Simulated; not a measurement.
Valence configurations of the americium ion Am3+ (all share [Rn]). All-electron calculation, Dirac Kohn-Sham, LDA (Slater exchange, Perdew-Wang correlation), spin-unpolarised, spherical densities, finite nucleus; open shells fill j = l - 1/2 first; Fermi nuclear charge, rms radius 5.9048 fm. Program: a radial shooting solver on a logarithmic mesh with Libxc functionals. Energies are relative to 5f6; eigenvalues in eV.

| valence | E (eV) | e(5f5/2) | e(6d3/2) | e(7p1/2) | e(7s1/2) |
|---|---|---|---|---|---|
| 5f6 | 0.000 | -29.927 | - | - | - |
| 5f5 7s1 | 8.824 | -35.975 | - | - | -25.120 |
| 5f5.5 7s0.5 | 3.923 | -32.901 | - | - | -24.122 |
| 5f5 7p1 | 14.012 | -36.835 | - | -20.447 | - |
| 5f5 6d1 | 7.486 | -33.896 | -25.160 | - | - |
| 5f4 6d2 | 17.555 | -38.056 | -26.620 | - | - |
| 5f4 7p2 | 33.052 | -44.060 | - | -22.280 | - |
| 5f4 7s2 | 21.940 | -42.399 | - | - | -26.935 |
| 5f4 7s0.5 7p1.5 | 30.260 | -43.649 | - | -22.074 | -27.648 |
| 5f5.5 6d0.5 | 3.436 | -31.884 | -24.410 | - | - |

NIST lists [Rn] 5f6 as the ground configuration; this level of theory agrees among the configurations tried. The energies are those of spherical spin-averaged densities, not of single terms.

Cost: 10 timed runs behind this took 0.2 to 0.22 s of wall time each (median 0.21 s), on one thread (processor not recorded).
